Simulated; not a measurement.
Reactions of BClH4OSi (`[SiH3]OBCl`).

Isolated molecules relaxed with PBE0-D4/def2-TZVP; ΔE leaves out vibrations. CBS: MP2 limit from def2 TZ/QZ plus the TZ coupled-cluster correction, frozen cores. This one scheme is used for every species, atoms too. Functionals use def2-TZVPP. B3LYP here is the variant with VWN-RPA as its local correlation; programs differ in this. Open shells (•) are unrestricted, without spin–orbit coupling. def2 core potentials past Kr. For Ga, Hf outer-core shells are correlated without core-valence functions, so the limit isn't a true one: a few kJ/mol of doubt a bond, and 10 to 20 or more in all where bonds break to atoms. Scalar relativity is left out up to krypton. Each species was taken in one conformer, which may not be the lowest.

| reaction | CCSD(T)/CBS(def2) (eV) |
| --- | --- |
| `[SiH3]OBCl` + `C[O][Hf]([NH2])([OH])[OH]` → `C[O][Hf]([NH2])([OH])[O][SiH3]` + `OBCl` | ? |
| `[SiH3]OBCl` + `[NH2][GaH][OH]` → `[NH2][GaH][O][SiH3]` + `OBCl` | -0.21 |
| `[SiH3]OBCl` + `O[SiH3]` → `O[SiH2]BO[SiH3]` + HCl | 1.37 |
| `[SiH3]OBCl` + H• → `[SiH3]O[B]Cl`• + H₂ | 0.05 |
| `[SiH3]OBCl` + `OC1=CC1` → `[SiH3]OC1=CC1` + `OBCl` | 0.02 |

(1) Fill in the missing values. (An estimate is asked.)

Largest T1 diagnostic: 0.015, for `C[O][Hf]([NH2])([OH])[OH]`.

Answers

(1) Computed: `[SiH3]OBCl` + `C[O][Hf]([NH2])([OH])[OH]` → `C[O][Hf]([NH2])([OH])[O][SiH3]` + `OBCl`: -0.35 eV.

Wall-clock times of runs on species here (2 to 16 atoms): PBE0-D4/def2-TZVPP single point (13 runs), 0.05 to 7 s each on 2 to 4 threads, plus one NVIDIA H100 GPU for 2 of the runs; PBE0-D4/def2-TZVP vibrational analysis (11 runs), 0.15 s to 3.2 min each on 2 to 4 threads, plus one NVIDIA H100 GPU for 2 of the runs. They ran on various AMD EPYC and Arm Neoverse processors (where recorded). Some hosts and some GPUs were shared, and the program was a development build.
